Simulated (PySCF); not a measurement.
## Simulated characterisation data

How the numbers were obtained: shieldings: GIAO PBE0/pcSseg-1, structure optimised with GFN2-xTB, in PySCF (no solvent, equivalent nuclei averaged, non-relativistic Hamiltonian, single conformer).

Scale: 1H, 13C vs TMS (reference shieldings calculated alike). Splittings of carbon signals by F and P are missing where no couplings were computed. Where no couplings were computed, multiplicities follow the n + 1 count of equivalent neighbours, and m marks all less simple cases (inequivalent or close neighbours, rings, F or P nearby). Shifts are as computed. Against solution values, carbons near 30 ppm lie about +3 ppm off and those near 130 ppm about +5 ppm. Of 1211 compounds with measured shifts, 218 miss one by over three times the rms of a fit or turn the order of signals round; such compounds aren't used in these exercises.

Compound 1 (C$_{6}$H$_{7}$FSi). 1H NMR (400 MHz, computed): δ 7.80 (m, 1H), 7.71 (m, 1H), 7.38 (m, 1H), 7.32 (m, 1H), 4.57 (s, 3H). 13C{1H} NMR (computed): δ 177.4, 142.8, 138.2, 128.8, 123.3, 120.0. Structure: `InChI=1S/C6H7FSi/c7-5-3-1-2-4-6(5)8/h1-4H,8H3`.

Compound 2 (C$_{4}$H$_{4}$O$_{3}$Si). 1H NMR (400 MHz, computed): δ 8.28 (s, 1H), 6.67 (s, 1H), 5.35 (s, 2H). 13C{1H} NMR (computed): δ 222.4 (C), 196.5 (C), 164.3 (CH), 149.0 (CH). Structure: `O(C=O)C1=CC(=O)[SiH2]1`.

Cost: of two timed runs behind this (PBE0/pcSseg-1 NMR shielding; inputs of 12 to 15 atoms), the shorter took 23 s of wall time and the longer 66 s, on one thread of Arm Neoverse V1 or Intel Xeon at 2.5 GHz. The hosts were shared with other jobs, which can slow a run.
